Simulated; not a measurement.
Born–Oppenheimer molecular dynamics of ClH5Sn (7 atoms, charge 0, multiplicity 1). It starts at the highest image of a converged band. Of that band: A vibrational analysis at the climbing image gives 2 clearly imaginary modes (1080i, 145i cm⁻¹): a point of higher order. A lower path may pass nearby, or the ends, which weren't checked, may share the extra mode.

The calculation used an electronic-structure code, RKS PBE0/def2-mTZVP.

* ensemble: NVE (velocity Verlet)
* time step: 0.5 fs
* steps asked: 200
* starting velocities drawn for: 300 K
* seed: 11798

Frames 0.5 fs apart, positions in Å, forces in eV/Å.

Velocities at 65 fs (Å/ps):

```
Sn 0.08 -0.12 4.28
Cl 3.74 0.36 -13.62
H 31.27 -5.88 36.82
H 8.94 -10.96 -9.70
H 3.25 21.51 -32.98
H -90.25 -1.55 -7.33
H -94.10 -2.30 -11.96
```

```xyz
7
Properties=species:S:1:pos:R:3:forces:R:3 time_fs=65 energy_less_start_eV=-1.405 T=2474
Sn -0.177 0.002 -0.011 -2.06 -0.32 -5.25
Cl 0.075 -0.004 2.080 0.78 0.07 5.65
H 1.276 -0.223 -0.759 0.86 -0.07 -0.41
H -0.918 1.499 -0.459 0.11 -0.25 0.03
H -1.220 -1.385 -0.318 0.32 0.57 -0.03
H -6.688 -0.011 0.567 0.02 0.00 0.02
H -6.133 -0.019 1.065 -0.02 0.00 -0.02
7
Properties=species:S:1:pos:R:3:forces:R:3 time_fs=65.5 energy_less_start_eV=-1.371 T=2422
Sn -0.177 0.002 -0.009 -1.89 -0.33 -5.60
Cl 0.077 -0.004 2.073 0.80 0.07 5.97
H 1.293 -0.226 -0.741 0.73 -0.05 -0.36
H -0.913 1.493 -0.463 0.08 -0.19 0.02
H -1.218 -1.374 -0.334 0.28 0.50 -0.02
H -6.733 -0.011 0.564 -0.06 0.00 -0.05
H -6.180 -0.020 1.059 0.06 0.00 0.05
7
Properties=species:S:1:pos:R:3:forces:R:3 time_fs=66 energy_less_start_eV=-1.338 T=2370
Sn -0.177 0.002 -0.007 -1.68 -0.34 -5.95
Cl 0.079 -0.003 2.067 0.81 0.06 6.27
H 1.311 -0.229 -0.724 0.57 -0.02 -0.31
H -0.908 1.487 -0.468 0.06 -0.11 0.00
H -1.215 -1.361 -0.351 0.23 0.41 -0.01
H -6.778 -0.012 0.560 -0.13 0.00 -0.12
H -6.227 -0.021 1.053 0.13 0.00 0.12
7
Properties=species:S:1:pos:R:3:forces:R:3 time_fs=66.5 energy_less_start_eV=-1.302 T=2315
Sn -0.177 0.002 -0.005 -1.43 -0.34 -6.29
Cl 0.081 -0.003 2.061 0.82 0.06 6.56
H 1.331 -0.232 -0.708 0.39 0.00 -0.25
H -0.903 1.480 -0.473 0.04 -0.03 -0.02
H -1.212 -1.348 -0.368 0.18 0.32 -0.01
H -6.824 -0.013 0.556 -0.18 0.00 -0.16
H -6.274 -0.022 1.047 0.18 0.00 0.16
7
Properties=species:S:1:pos:R:3:forces:R:3 time_fs=67 energy_less_start_eV=-1.264 T=2256
Sn -0.177 0.002 -0.003 -1.17 -0.34 -6.60
Cl 0.083 -0.003 2.056 0.84 0.05 6.83
H 1.351 -0.236 -0.692 0.20 0.03 -0.19
H -0.898 1.474 -0.478 0.01 0.05 -0.03
H -1.208 -1.333 -0.384 0.12 0.21 -0.01
H -6.870 -0.014 0.551 -0.20 0.00 -0.18
H -6.320 -0.023 1.042 0.20 0.00 0.18
7
Properties=species:S:1:pos:R:3:forces:R:3 time_fs=67.5 energy_less_start_eV=-1.224 T=2194
Sn -0.177 0.002 -0.002 -0.90 -0.33 -6.89
Cl 0.085 -0.003 2.051 0.85 0.04 7.09
H 1.373 -0.239 -0.676 0.01 0.06 -0.13
H -0.893 1.467 -0.483 -0.01 0.13 -0.05
H -1.204 -1.319 -0.401 0.05 0.09 -0.02
H -6.916 -0.014 0.546 -0.18 0.00 -0.16
H -6.366 -0.025 1.037 0.18 0.00 0.16
7
Properties=species:S:1:pos:R:3:forces:R:3 time_fs=68 energy_less_start_eV=-1.181 T=2128
Sn -0.177 0.002 0.000 -0.63 -0.32 -7.14
Cl 0.088 -0.003 2.046 0.86 0.04 7.32
H 1.394 -0.242 -0.661 -0.17 0.09 -0.08
H -0.888 1.461 -0.488 -0.03 0.21 -0.07
H -1.200 -1.304 -0.418 -0.02 -0.02 -0.03
H -6.963 -0.015 0.541 -0.13 0.00 -0.12
H -6.411 -0.026 1.033 0.13 0.00 0.12
7
Properties=species:S:1:pos:R:3:forces:R:3 time_fs=68.5 energy_less_start_eV=-1.136 T=2059
Sn -0.178 0.002 0.001 -0.37 -0.29 -7.36
Cl 0.090 -0.002 2.042 0.86 0.03 7.53
H 1.415 -0.244 -0.647 -0.35 0.11 -0.04
H -0.883 1.456 -0.493 -0.06 0.29 -0.09
H -1.196 -1.288 -0.434 -0.09 -0.14 -0.04
H -7.010 -0.016 0.536 -0.06 0.00 -0.06
H -6.456 -0.027 1.029 0.06 0.00 0.06
7
Properties=species:S:1:pos:R:3:forces:R:3 time_fs=69 energy_less_start_eV=-1.091 T=1988
Sn -0.178 0.002 0.002 -0.12 -0.27 -7.55
Cl 0.092 -0.002 2.039 0.86 0.03 7.71
H 1.435 -0.247 -0.632 -0.51 0.13 -0.01
H -0.878 1.451 -0.498 -0.07 0.36 -0.10
H -1.192 -1.274 -0.451 -0.16 -0.25 -0.06
H -7.058 -0.017 0.530 0.02 0.00 0.02
H -6.501 -0.028 1.025 -0.02 0.00 -0.02
7
Properties=species:S:1:pos:R:3:forces:R:3 time_fs=69.5 energy_less_start_eV=-1.047 T=1920
Sn -0.178 0.002 0.003 0.09 -0.23 -7.70
Cl 0.095 -0.002 2.036 0.86 0.02 7.87
H 1.454 -0.249 -0.617 -0.65 0.15 0.01
H -0.874 1.446 -0.504 -0.08 0.42 -0.11
H -1.189 -1.260 -0.468 -0.23 -0.36 -0.07
H -7.105 -0.017 0.524 0.10 0.00 0.08
H -6.545 -0.029 1.021 -0.10 0.00 -0.08
7
Properties=species:S:1:pos:R:3:forces:R:3 time_fs=70 energy_less_start_eV=-1.005 T=1856
Sn -0.178 0.001 0.004 0.28 -0.19 -7.82
Cl 0.097 -0.002 2.034 0.86 0.02 7.99
H 1.471 -0.251 -0.603 -0.77 0.17 0.02
H -0.869 1.443 -0.510 -0.09 0.46 -0.11
H -1.186 -1.246 -0.485 -0.28 -0.45 -0.08
H -7.152 -0.018 0.519 0.16 0.00 0.14
H -6.591 -0.030 1.017 -0.16 0.00 -0.14
7
Properties=species:S:1:pos:R:3:forces:R:3 time_fs=70.5 energy_less_start_eV=-0.969 T=1801
Sn -0.178 0.001 0.005 0.43 -0.16 -7.91
Cl 0.099 -0.001 2.032 0.85 0.01 8.08
H 1.486 -0.252 -0.588 -0.87 0.18 0.03
H -0.865 1.442 -0.516 -0.09 0.49 -0.11
H -1.184 -1.234 -0.503 -0.33 -0.53 -0.09
H -7.199 -0.019 0.514 0.19 0.00 0.17
H -6.636 -0.032 1.012 -0.19 0.00 -0.17
```

Of the whole run (100 fs, mean temperature of the second half 2711 K): The conserved energy stayed within 0.12 meV per atom of its start (net change 0.042 meV per atom), so the integration is sound. The kinetic energy rose, since the run started high on the potential surface and went downhill. It ends in pieces (ClH3Sn + H2), so much of that is their flight and rotation, not heat. A run of 0.1 ps of so small a system gives no equilibrium averages. The orbitals stay closed-shell, which can raise the energy where a bond breaks towards radicals; this wasn't checked here.

Run time: 9.6 min on 1 thread of Arm Neoverse V1, with other jobs on the host, peak memory 0.14 GiB.
